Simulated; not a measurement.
Gas-phase electronic energies from the program, PBE0-D4/def2-TZVP geometries. CBS: MP2 limit from def2 TZ/QZ plus the TZ coupled-cluster correction, frozen cores. Functionals use def2-TZVPP. B3LYP here is the variant with VWN-RPA as its local correlation; programs differ in this. def2 core potentials past Kr. For Sn outer-core shells are correlated without core-valence functions, which leaves a few kJ/mol of doubt a bond. Each species was taken in one conformer, which may not be the lowest.

Consider the ligand exchange at the Si–C bond: `FC1([SiH3])N[SiH2]1` + `[OH][Sn][F]` → `[F][Sn][O][SiH3]` + `FC1N[SiH2]1`.

(1) Is it downhill or uphill in electronic energy at CCSD(T)/CBS, and by how much? (An estimate is asked.)

(2) What do these levels give: r2SCAN-D4, B3LYP-D4, ωB97X-V, ωB97M-V, r2SCAN, HF/def2-TZVPP, MP2/def2-TZVPP, CCSD(T)/def2-TZVPP, HF/def2-QZVPP, MP2/def2-QZVPP, SCS-MP2/def2-QZVPP, HF/CBS(def2)? (Best estimate.)

Largest T1 diagnostic among the species: 0.018.

Answers

(1) Computed: Downhill: ΔE = -119.1 kJ/mol.

(2) Computed: r2SCAN-D4 -114.3, B3LYP-D4 -119.8, ωB97X-V -119.9, ωB97M-V -118.6, r2SCAN -114.9, HF/def2-TZVPP -151.5, MP2/def2-TZVPP -124.1, CCSD(T)/def2-TZVPP -122.0, HF/def2-QZVPP -152.5, MP2/def2-QZVPP -122.8, SCS-MP2/def2-QZVPP -127.8, HF/CBS(def2) -152.7 kJ/mol.

From PBE to PBE0 (25 % exact exchange), in def2-TZVPP and without D4, ΔE moves by −10.1 kJ/mol. The D4 term adds +3.4 kJ/mol with B3LYP and +1.9 kJ/mol with PBE0; it sums over pairs of atoms, weighted by their polarisabilities, and B3LYP, whose exchange is more repulsive, gets the larger term. In def2-TZVPP, CCSD(T) changes the Hartree–Fock value by +29.5 kJ/mol (the triples alone add +5.3 kJ/mol) and MP2 changes it by +27.3 kJ/mol.

Wall-clock times of runs on species here (4 to 11 atoms): PBE0-D4/def2-TZVPP single point (4 runs), 0.7 to 6.5 s each on 2 to 4 threads; wB97X-V/def2-TZVPP single point (4 runs), 1.7 to 22 s each on 2 to 4 threads; CCSD(T)/def2-TZVPP single point (4 runs), 9 s to 3 min each on 2 to 4 threads, plus one NVIDIA H100 GPU for one of the runs; PBE0-D4/def2-TZVP relaxation (4 runs), 6 s to 1.8 min each on 2 to 4 threads. They ran on Arm Neoverse V1 or Arm Neoverse V2 (where recorded). Some hosts and some GPUs were shared, so the times are rough. The program was a development build.
